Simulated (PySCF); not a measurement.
A series of derivatives of 2,3-dihydrothiophene 1,1-dioxide

Parent skeleton `[O:1]=[S:2]1(=[O:3])[CH:4]=[CH:5][CH2:6][CH2:7]1`; one hydrogen on atom 5 is replaced by X. Hydrogens on one atom are averaged.

Calculated, not measured (PySCF 2.14.0 with density-fitted response routines): coordinates at the GFN2-xTB level, shielding tensors at PBE0/pcSseg-1 (GIAO). One computed conformer, non-relativistic Hamiltonian, no solvent, equivalent nuclei averaged.

Shifts are taken against calculated references (same method and geometry level): 17O (σref 336.08) vs H2O; CS2 for 33S (σref 503.73); TMS for 13C (σref 186.93) and 1H (σref 31.72).

Parent (X = H): O1/O3 248.1, S2 350.8, C4 144.5, C5 142.4, C6 29.2, C7 54.1, H(C4) 6.88, H(C6) 2.81, H(C7) 2.89 ppm. Effects are Δδ = δ(X) − δ(H), positive for deshielding.

Q: Give Δδ (ppm) for X = CH2F, CHO, F, N(SiH3)2.

A: 
| X | SMILES | O1/O3 | S2 | C4 | C5 | C6 | C7 | H(C4) | H(C6) | H(C7) |
| --- | --- | --- | --- | --- | --- | --- | --- | --- | --- | --- |
| CH2F | O=S1(=O)C=C(CF)CC1 | -2.0 | -5.6 | -6.7 | +11.5 | -2.6 | +2.2 | +0.12 | -0.42 | +0.11 |
| CHO | O=CC1=CS(=O)(=O)CC1 | +6.1 | +0.4 | +12.4 | +8.3 | -4.5 | +3.1 | +0.52 | +0.09 | +0.23 |
| F | O=S1(=O)C=C(F)CC1 | +6.1 | -21.3 | -22.9 | +36.2 | -0.3 | +4.8 | -0.36 | +0.08 | +0.31 |
| N(SiH3)2 | O=S1(=O)C=C(N([SiH3])[SiH3])CC1 | -7.8 | -15.3 | -28.1 | +19.6 | +2.3 | +4.8 | -1.12 | +0.00 | +0.12 |

Q: Which position responds most, and to which substituents?

A: C4: from -28.1 ppm with N(SiH3)2 to +12.4 ppm with CHO.

Experimental scales use liquid or dissolved standards, which lie at an offset from isolated H2O (liquid H2O: subtract about 36 ppm).

Timing: 5 timed runs behind this (PBE0/pcSseg-1 NMR shielding; inputs of 13 to 21 atoms) took 18 s to 1.9 min of wall time each (median 55 s), on one thread of Intel Xeon at 2.5 GHz (where recorded). Some hosts were shared with other jobs, which can slow a run.
